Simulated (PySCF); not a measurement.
Bonds: B1-N2 1.585 Å, B1-Cl8 1.824 Å, B1-Cl9 1.826 Å, B1-Cl10 1.825 Å, N2-C3 1.147 Å, C3-C4 1.443 Å. C4 carries H5, H6, H7.

PySCF 2.14.0 with density-fitted response routines calculation with PBE0-D3(BJ)/def2-SVP structure and NMR shieldings at PBE0/pcSseg-1/GIAO; one averaged value for each set of equivalent atoms, in vacuum, a single conformation, non-relativistic.

Chemical shifts δ = σref − σ; TMS for 13C, 1H; 11B against BF3·OEt2; 15N vs NH3; 35Cl vs HCl, all at this level.

```json
{"atoms": "Cl8/Cl9/Cl10", "nucleus": "35Cl", "count": "3", "δ (ppm)": "?"}
{"atoms": "C4", "nucleus": "13C", "count": "1", "δ (ppm)": "?"}
{"atoms": "N2", "nucleus": "15N", "count": "1", "δ (ppm)": "222.3"}
{"atoms": "B1", "nucleus": "11B", "count": "1", "δ (ppm)": "2.2"}
{"atoms": "C3", "nucleus": "13C", "count": "1", "δ (ppm)": "116.8"}
{"atoms": "H5/H6/H7", "nucleus": "1H", "count": "3", "δ (ppm)": "2.39"}
```

**Question.** Complete the table.

**Answer.** 
- C4: 1.4 ppm, carbon bonded to C, 3 H
- Cl8/Cl9/Cl10: 140 ppm, chlorine bonded to B

Shifts are as computed. Against solution values, carbons near 30 ppm lie about +2 ppm off and those near 130 ppm about +5 ppm. Of 1309 compounds with measured shifts, 239 miss one by over three times the rms of a fit or turn the order of signals round; such compounds aren't used in these exercises. Experimental scales use liquid or dissolved standards, which lie at an offset from isolated NH3 (liquid NH3: subtract about 20 ppm). Unscaled 15N shifts of sp2 nitrogen come out 20 to 40 ppm too high even then.

The PBE0/pcSseg-1 NMR shielding run behind this (10 atoms in its input) took 17 s of wall time on one thread of Arm Neoverse V2, with a peak memory of 0.88 GiB. The host was shared with other jobs, which can slow a run.
